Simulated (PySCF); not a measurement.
C$_{3}$H$_{10}$Ge, singlet, at a GFN2-xTB geometry; PBE/6-31G, ddCOSMO(2-propanol) (PySCF).

Input for PySCF:
```python
from pyscf import gto, scf, dft, solvent

mol = gto.M(
    atom='''
Ge    0.98325700    0.13231244    0.14013673
C    -0.99887937   -0.00351560    0.24605176
C    -1.44955468   -1.44344727    0.03312752
C    -1.65549681    0.92812176   -0.76523307
H     1.66013749   -0.73476534    1.15624080
H     1.46236064    1.53373793    0.36120520
H     1.48762087   -0.29462535   -1.20298161
H    -1.30341638    0.30832202    1.25082812
H    -0.99448757   -2.10340314    0.77086208
H    -2.53249112   -1.52686514    0.11981202
H    -1.15998033   -1.78920007   -0.95852876
H    -1.34873236    1.95960449   -0.59552064
H    -1.37032177    0.64981332   -1.77912740
H    -2.74132804    0.87643000   -0.69084230
''',
    basis='6-31g',
    verbose=4,
)

mf = dft.RKS(mol)
mf.xc = 'pbe'
mf = mf.ddCOSMO()
mf.with_solvent.eps = 19.264
mf.kernel()
mf.analyze()
```

### Question
Predict the main parts of the log of this PySCF run.

### Answer

```
PySCF version 2.14.0

[INPUT] verbose = 4
[INPUT] num. atoms = 14
[INPUT] num. electrons = 60
[INPUT] charge = 0
[INPUT] spin (= nelec alpha-beta = 2S) = 0
[INPUT] symmetry False subgroup None
[INPUT] Mole.unit = angstrom
[INPUT] Symbol           X                Y                Z      unit          X                Y                Z       unit  Magmom
[...]
nuclear repulsion = 280.256086451982
number of shells = 46
number of NR pGTOs = 196
number of NR cGTOs = 74
basis = 6-31g
ecp = {}

******** <class 'pyscf.solvent._attach_solvent.ddCOSMORKS'> ********
method = ddCOSMORKS
initial guess = minao
damping factor = 0
level_shift factor = 0
DIIS = <class 'pyscf.scf.diis.CDIIS'>
diis_start_cycle = 1
diis_space = 8
diis_damp = 0
SCF conv_tol = 1e-09
SCF conv_tol_grad = None
SCF max_cycles = 50
direct_scf = True
direct_scf_tol = 1e-13
XC library pyscf.dft.libxc version 7.1.2
    S. Lehtola, C. Steigemann, M. J. T. Oliveira, and M. A. L. Marques,  SoftwareX 7, 1–5 (2018)
XC functionals = pbe
    J. P. Perdew, K. Burke, and M. Ernzerhof,  Phys. Rev. Lett. 77, 3865 (1996)
    J. P. Perdew, K. Burke, and M. Ernzerhof,  Phys. Rev. Lett. 78, 1396 (1997)
    J. P. Perdew, K. Burke, and M. Ernzerhof,  Phys. Rev. Lett. 77, 3865 (1996)
    J. P. Perdew, K. Burke, and M. Ernzerhof,  Phys. Rev. Lett. 78, 1396 (1997)
radial grids:
    Treutler-Ahlrichs [JCP 102, 346 (1995); DOI:10.1063/1.469408] (M4) radial grids

becke partition: Becke, JCP 88, 2547 (1988); DOI:10.1063/1.454033
pruning grids: <function nwchem_prune>
grids dens level: 3
symmetrized grids: False
atomic radii adjust function: <function treutler_atomic_radii_adjust>
small_rho_cutoff = 0
******** <class 'pyscf.solvent.ddcosmo.ddCOSMO'> ********
lebedev_order = 17 (110 grids per sphere)
lmax = 6
eta = 0.1
eps = 19.264
frozen = False
equilibrium_solvation = False
radial grids:
    Treutler-Ahlrichs [JCP 102, 346 (1995); DOI:10.1063/1.469408] (M4) radial grids

becke partition: Becke, JCP 88, 2547 (1988); DOI:10.1063/1.454033
pruning grids: <function nwchem_prune>
grids dens level: 3
symmetrized grids: False
atomic radii adjust function: <function treutler_atomic_radii_adjust>
Set gradient conv threshold to 3.16228e-05
Initial guess from minao.
tot grids = 161080
tot grids = 161074
ddCOSMO E_diel = -0.000477752289954448
Solvent Energy = -0.000477752289954448
init E= -2195.82458225372
[...]
ddCOSMO E_diel = -0.000880986669126002
Solvent Energy = -0.000880986669126002
cycle= 1 E= -2196.36139359396  delta_E= -0.537  |g|= 0.516  |ddm|= 3.13
[...]
ddCOSMO E_diel = -0.00421448801747612
Solvent Energy = -0.00421448801747612
cycle= 2 E= -2196.24412812987  delta_E= 0.117  |g|= 0.819  |ddm|= 1.49
[...]
ddCOSMO E_diel = -0.0004034036128222
Solvent Energy = -0.0004034036128222
cycle= 3 E= -2196.43614076134  delta_E= -0.192  |g|= 0.0602  |ddm|= 0.995
[...]
ddCOSMO E_diel = -0.000573714544678969
Solvent Energy = -0.000573714544678969
cycle= 4 E= -2196.43697616431  delta_E= -0.000835  |g|= 0.029  |ddm|= 0.0932
[...]
ddCOSMO E_diel = -0.000552584948408161
Solvent Energy = -0.000552584948408161
cycle= 5 E= -2196.4371919838  delta_E= -0.000216  |g|= 0.00194  |ddm|= 0.0269
[...]
ddCOSMO E_diel = -0.000543168642957029
Solvent Energy = -0.000543168642957029
cycle= 6 E= -2196.43719352353  delta_E= -1.54e-06  |g|= 0.000234  |ddm|= 0.00395
[...]
ddCOSMO E_diel = -0.000543752354577307
Solvent Energy = -0.000543752354577307
cycle= 7 E= -2196.43719354019  delta_E= -1.67e-08  |g|= 0.000129  |ddm|= 0.000572
[...]
ddCOSMO E_diel = -0.000543735010716571
Solvent Energy = -0.000543735010716571
cycle= 8 E= -2196.43719354285  delta_E= -2.66e-09  |g|= 1.73e-05  |ddm|= 0.000132
[...]
ddCOSMO E_diel = -0.000543730271722898
Solvent Energy = -0.000543730271722898
cycle= 9 E= -2196.4371935429  delta_E= -5.82e-11  |g|= 3.81e-06  |ddm|= 2.93e-05
[...]
ddCOSMO E_diel = -0.000543719320078616
Solvent Energy = -0.000543719320078616
Extra cycle  E= -2196.4371935429  delta_E= 9.09e-13  |g|= 4.64e-06  |ddm|= 1.54e-05
converged SCF energy = -2196.4371935429
**** SCF Summaries ****
Total Energy =                       -2196.437193542903515
Nuclear Repulsion Energy =             280.256086451982014
One-electron Energy =                -3613.117570950128993
Two-electron Energy =                 1136.424834674563499
Two-electron Coulomb Energy =         1235.056787631597672
DFT Exchange-Correlation Energy =      -98.631952957034216
HOMO-LUMO gap [eV] =                     7.095217424441192
**** MO energy ****
[...]
 ** Mulliken pop on meta-lowdin orthogonal AOs  **
 ** Mulliken pop  **
 ** Mulliken atomic charges  **
charge of    0Ge =      0.23891
charge of    1C =     -0.20979
charge of    2C =     -0.33251
charge of    3C =     -0.33249
charge of    4H =     -0.04579
charge of    5H =     -0.04588
charge of    6H =     -0.04624
charge of    7H =      0.11208
charge of    8H =      0.11119
charge of    9H =      0.11168
charge of   10H =      0.10801
charge of   11H =      0.11119
charge of   12H =      0.10793
charge of   13H =      0.11170
Dipole moment(X, Y, Z, Debye): -1.09920, -0.06609,  0.09062
```
